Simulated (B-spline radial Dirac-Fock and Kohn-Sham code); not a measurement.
# Internal conversion coefficients of Es at 2000 keV

Z = 99 (einsteinium), transition energy 2000 keV. These are calculated numbers from a radial atomic solver; the model is a Dirac-Hartree-Slater potential of the neutral atom with a Latter tail (no hole, which puts coefficients of high multipoles low close above an edge), finite nucleus with surface currents. Subshells that would emit electrons below 1 keV are left out, and so is internal pair formation.

Input of the calculation (task.json; shells as n, l, electrons):

```json
{"items": [{
  "Z": 99,
  "q": 0,
  "cfg": [[1, 0, 2], [2, 0, 2], [2, 1, 6], [3, 0, 2], [3, 1, 6], [3, 2, 10], [4, 0, 2], [4, 1, 6], [4, 2, 10], [4, 3, 14], [5, 0, 2], [5, 1, 6], [5, 2, 10], [5, 3, 11], [6, 0, 2], [6, 1, 6], [7, 0, 2]],
  "A": 252,
  "rrms": 5.8505,
  "do": "conversion",
  "gamma": [2000],
  "edges": {"K": 139099.42, "L1": 26822.28, "L2": 26007.95, "L3": 20407.86, "M1": 6953.41, "M2": 6565.54, "M3": 5246.7, "M4": 4625.04, "M5": 4368.54, "N1": 1856.54, "N2": 1674.0, "N3": 1315.6, "N4": 1023.62, "N5": 959.2, "N6": 573.07, "N7": 555.11, "O1": 428.42, "O2": 352.58, "O3": 259.87, "O4": 147.65, "O5": 133.77, "P1": 62.3}
}]}
```

Run with: `python xray2_run.py task.json out`

```csv
subshell,electron energy (keV),E1,E3,E4,M1,M4
K,1860.90,0.00128,0.00718,0.0121,0.00836,0.0429
L1,1973.18,0.000199,0.00137,0.00254,0.00152,0.00950
L2,1973.99,1.97e-05,0.000514,0.00129,0.000213,0.00226
L3,1979.59,6.71e-06,3.03e-05,6.32e-05,6.54e-06,0.000285
M1,1993.05,4.71e-05,0.000335,0.000632,0.000368,0.00238
M2,1993.43,5.31e-06,0.000142,0.000362,5.84e-05,0.000635
M3,1994.75,1.92e-06,8.90e-06,1.88e-05,1.88e-06,8.81e-05
M4,1995.37,9.25e-09,9.68e-08,4.01e-07,9.88e-09,1.73e-06
M5,1995.63,2.50e-08,5.83e-08,1.07e-07,2.36e-08,1.57e-07
N1,1998.14,1.32e-05,9.45e-05,0.000180,0.000103,0.000678
N2,1998.33,1.49e-06,4.04e-05,0.000103,1.65e-05,0.000181
N3,1998.68,5.43e-07,2.54e-06,5.38e-06,5.32e-07,2.54e-05
N4,1998.98,3.05e-09,3.20e-08,1.33e-07,3.26e-09,5.75e-07
N5,1999.04,8.16e-09,1.91e-08,3.52e-08,7.70e-09,5.21e-08
N6,1999.43,3.98e-12,1.68e-11,3.91e-11,3.56e-12,1.01e-10
N7,1999.44,2.11e-11,3.81e-11,5.70e-11,2.04e-11,4.90e-11
total,,0.00158,0.00976,0.0174,0.0107,0.0593
```

Problem. For a pure E1 transition, what fraction of decays emits a photon?

Solution. 1/(1 + α) = 0.998 with the total α = 0.00158; the total includes the outer subshells that are not listed, and pair formation is not counted.
